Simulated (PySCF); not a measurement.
# Two-component Hartree-Fock for Po²⁺ (polonium, charge +2)

Start: [Xe] 4f14 5d10 6s2 6p2; 6p1/2 filled at m_j = -1/2, +1/2. Calculated with PySCF 2.14 in x2c-TZVPPall-2c: generalised Hartree-Fock with the X2C-1e Hamiltonian and a Gaussian nucleus; one run each with spin-orbit coupling (SO) switched off, then screened by Boettger's factors.

```
spinor shell  electrons  ε, spin-free (eV)  ε, screened SO (eV)  weight of nominal j (screened SO)  rms radius, screened SO (bohr)
       1s1/2          2           -93663.3             -93617.4                              1.000                          0.0175
       2s1/2          2           -17083.3             -17068.1                              1.000                          0.0706
       2p1/2          2           -14599.2             -16382.2                              1.000                          0.0596
       2p3/2          4           -14599.2             -13921.3                              1.000                          0.0681
       3s1/2          2            -4235.6              -4229.9                              1.000                           0.180
       3p1/2          2            -3518.1              -3920.7                              1.000                           0.172
       3p3/2          4            -3518.1              -3360.3                              1.000                           0.189
       3d3/2          4            -2793.3              -2861.0                              1.000                           0.165
       3d5/2          6            -2793.3              -2743.0                              1.000                           0.170
       4s1/2          2            -1040.0              -1037.6                              1.000                           0.393
       4p1/2          2            -801.07              -901.46                              1.000                           0.396
       4p3/2          4            -801.07              -760.39                              1.000                           0.431
       4d3/2          4            -524.52              -539.16                              1.000                           0.437
       4d5/2          6            -524.52              -512.10                              1.000                           0.448
       4f5/2          6            -219.79              -221.56                              1.000                           0.465
       4f7/2          8            -219.79              -215.58                              1.000                           0.467
       5s1/2          2            -215.52              -214.21                              1.000                           0.865
       5p1/2          2            -144.91              -164.13                              1.000                           0.924
       5p3/2          4            -144.91              -135.95                              1.000                            1.01
       5d3/2          4            -60.994              -62.401                              1.000                            1.23
       5d5/2          6            -60.994              -58.350                              1.000                            1.26
       6s1/2          2            -38.245              -37.763                              1.000                            2.14
       6p1/2          2            -25.889              -26.825                              1.000                            2.50
```

| quantity | spin-free | screened SO |
| --- | --- | --- |
| E (hartree) | -22174.06961 | -22218.86648 |
| M_J | 0 | 0 |
| ⟨J²⟩ | 2.007 | 0.000 |
| ⟨L²⟩ | 2.004 | 1.523 |
| ⟨S²⟩ | 2.003 | 1.523 |

Breit and QED terms are absent; they matter most for the inner s and p1/2 levels.

Densities and radii are taken from the X2C orbitals without a picture-change correction, which distorts them close to the nucleus.

Without spin-orbit coupling the j labels of p, d and f shells carry no meaning; the spin-free column gives the mean over the occupied spinors of each nl shell.

Of two timed runs behind this, the shorter took 4.6 s of wall time and the longer 11 s, on one thread of AMD EPYC 9R45. The hosts were shared with other jobs. Work shared with other runs, such as the integrals, isn't counted.
